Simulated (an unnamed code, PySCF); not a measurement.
C₂H₆BNO₂, SMILES C=COB(N)O. Atoms are numbered in the order given.

```xyz
12

C      1.2331     0.5905    -1.7351
C      1.5273     0.2815    -0.4679
O      0.6861     0.2459     0.5772
B     -0.6351    -0.1718     0.5796
N     -1.1798    -0.9239    -0.4834
O     -1.3254     0.1870     1.7016
H      0.2221     0.8558    -2.0521
H      2.0320     0.6093    -2.4774
H      2.5593     0.0585    -0.1713
H     -2.1156    -1.3007    -0.4903
H     -0.6165    -1.1994    -1.2765
H     -2.2287    -0.1360     1.7135
```
Charge 0, spin multiplicity 1.

Geometry optimised at PBE0-D3(BJ)/def2-SVP. The structure was generated by enumeration, and PubChem lists no compound with its InChIKey, so it may never have been made. Other conformers were not sampled.

Two levels are set side by side: PBE-D3(BJ)/def2-SVP (unnamed code) and PBE0-D3(BJ)/def2-SVP (unnamed code). Each level has its own optimised geometry; the coordinates shown are those of the second. Frequencies come from the Hessian of PySCF at each geometry. Differences are taken from unrounded values.

```
quantity                            PBE0-D3(BJ)
----------------------------------  -----------
mean bond length (Å)                      1.191
bond C1–C2 (Å)                            1.337
bond C2–O3 (Å)                            1.342
bond O3–B4 (Å)                            1.386
bond B4–N5 (Å)                            1.412
bond B4–O6 (Å)                            1.365
bond C1–H7 (Å)                            1.092
bond C1–H8 (Å)                            1.091
bond C2–H9 (Å)                            1.097
bond N5–H10 (Å)                           1.009
bond N5–H11 (Å)                           1.011
bond O6–H12 (Å)                           0.959
highest harmonic wavenumber (cm⁻¹)         3958
mean harmonic wavenumber (cm⁻¹)            1376
zero-point energy (kcal/mol)              59.01
```

Q: What does PBE-D3(BJ) give, and how far is it from PBE0-D3(BJ)? (The exact figures need the calculation; the answer reports its results.)

A: 
| quantity | PBE-D3(BJ) | PBE-D3(BJ) minus PBE0-D3(BJ) |
|---|---|---|
| mean bond length (Å) | 1.201 | 0.010 |
| bond C1–C2 (Å) | 1.349 | 0.012 |
| bond C2–O3 (Å) | 1.353 | 0.011 |
| bond O3–B4 (Å) | 1.399 | 0.014 |
| bond B4–N5 (Å) | 1.419 | 0.008 |
| bond B4–O6 (Å) | 1.377 | 0.012 |
| bond C1–H7 (Å) | 1.100 | 0.008 |
| bond C1–H8 (Å) | 1.099 | 0.008 |
| bond C2–H9 (Å) | 1.105 | 0.009 |
| bond N5–H10 (Å) | 1.017 | 0.009 |
| bond N5–H11 (Å) | 1.020 | 0.009 |
| bond O6–H12 (Å) | 0.971 | 0.011 |
| highest harmonic wavenumber (cm⁻¹) | 3788 | -170 |
| mean harmonic wavenumber (cm⁻¹) | 1328 | -48 |
| zero-point energy (kcal/mol) | 56.96 | -2.06 |

GGA bonds tend to be longer and softer than those of functionals with exact exchange. Differences between two approximate levels are no errors against the true value.
